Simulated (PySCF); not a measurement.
**Vertical excitation energies**

trans-Ti(OMe2)2F4, C₄H₁₂F₄O₂Ti (singlet state).
Structure used (PBE0-D3(BJ)/def2-SVP), in Å, numbered top down from 1:
```xyz
23
C4H12F4O2Ti angstrom
Ti    -0.0193    0.0232   -0.0047
O      0.3815    0.4535    2.0723
C     -0.5885    0.9669    2.9703
C      1.6186    0.1651    2.7038
H     -1.5039    1.1424    2.3990
H     -0.2184    1.9052    3.4146
H     -0.7853    0.2331    3.7692
H      2.0233    1.0812    3.1642
H      1.4687   -0.6029    3.4803
H      2.3031   -0.1946    1.9310
O     -0.4039   -0.4215   -2.0780
C     -0.9150    0.5243   -3.0032
C     -0.1278   -1.6800   -2.6714
H     -1.0767    1.4592   -2.4602
H     -1.8605    0.1499   -3.4280
H     -0.1848    0.6867   -3.8129
H     -1.0504   -2.0964   -3.1076
H      0.6319   -1.5583   -3.4607
H      0.2379   -2.3408   -1.8808
F      1.7696    0.0321   -0.0451
F     -1.7008    0.1350    0.5984
F     -0.1002    1.6909   -0.6497
F     -0.0416   -1.7648    0.0776
```

Theory: TDDFT CAM-B3LYP/def2-SVPD, vertical, gas phase, core orbitals frozen in the response in PySCF.

What does the calculation give for the low-lying excited states?

```csv
state,E (eV),ν̃ (cm⁻¹),f,"main configurations (H = HOMO, L = LUMO)"
S1,5.87,47330,0.016,H→L (94%)
S2,5.94,47910,0.0000,"H-1→L (73%), H→L+1 (24%)"
S3,6.04,48740,0.0001,"H→L+1 (72%), H-1→L (23%)"
S4,6.06,48870,0.0002,H-2→L (97%)
S5,6.10,49170,0.083,H-1→L+1 (94%)
S6,6.16,49700,0.0004,H-2→L+1 (97%)
S7,6.40,51610,0.0001,H→L+2 (95%)
S8,6.42,51760,0.0000,"H-4→L (62%), H-3→L (17%), H-7→L (9%)"
S9,6.42,51770,0.0001,"H-3→L (68%), H-4→L (16%)"
S10,6.49,52330,0.0000,H-3→L+1 (79%)
S11,6.52,52560,0.0001,H-1→L+2 (96%)
S12,6.55,52850,0.0010,"H-4→L+1 (78%), H-7→L+1 (16%)"
S13,6.75,54480,0.0029,"H-5→L (66%), H-4→L+2 (24%)"
S14,6.79,54760,0.011,H-2→L+2 (76%)
```

Triplets, Tamm–Dancoff:

| state | E (eV) | λ (nm) | main configurations (H = HOMO, L = LUMO) |
| --- | --- | --- | --- |
| T1 | 5.75 | 215.7 | H→L (88%) |
| T2 | 5.80 | 213.7 | H→L+1 (63%), H-1→L (32%) |
| T3 | 5.92 | 209.5 | H-1→L (64%), H→L+1 (31%) |
| T4 | 5.94 | 208.7 | H-2→L (96%) |

The lowest singlet lies at 5.87 eV (211 nm, ultraviolet) and is weak; its leading configuration is HOMO→LUMO (94%). The most intense listed level is S5 at 6.10 eV (203 nm, f = 0.083), 0.23 eV above S1. S8/S9 lie within about 0.01 eV of each other. For S1 the Löwdin share of titanium is at most 6% in HOMO and 79% in LUMO (ligand-to-metal charge transfer by this measure); for S5 the Löwdin share of titanium is at most 6% in HOMO-1 and 80% in LUMO+1 (ligand-to-metal charge transfer by this measure). The listed states span 0.92 eV, and the widest gap between neighbours is 0.24 eV (S6 to S7). Weighted by f, the mean energy of these states is 6.15 eV. Orbital energies (eV): HOMO-3 -11.66, HOMO-2 -11.47, HOMO-1 -10.35, HOMO -10.30, LUMO -0.96, LUMO+1 -0.87, LUMO+2 -0.45. No computed singlet lies in the visible range (380 to 750 nm); the lowest, at 211 nm, stands 2.60 eV above its violet end (3.26 eV). Orbitals of the list HOMO-3 to LUMO+2 that lie within 0.01 eV of each other are written together with a slash and their weights summed (≥ marks a lower bound); for degenerate orbitals outside that list single weights are arbitrary. Singlets were solved by full linear response, triplets in the Tamm–Dancoff approximation. The highest level found (6.80 eV, f 0.0016 so far) is left out, since the window may have cut off a degenerate partner.

Cost: the TDDFT CAM-B3LYP/def2-SVPD run behind this (23 atoms in its input) took 3.3 min (wall time) on 2 threads of Intel Xeon Platinum 8259CL, with a peak memory of 3 GiB. The host was shared with other jobs, which can slow a run.
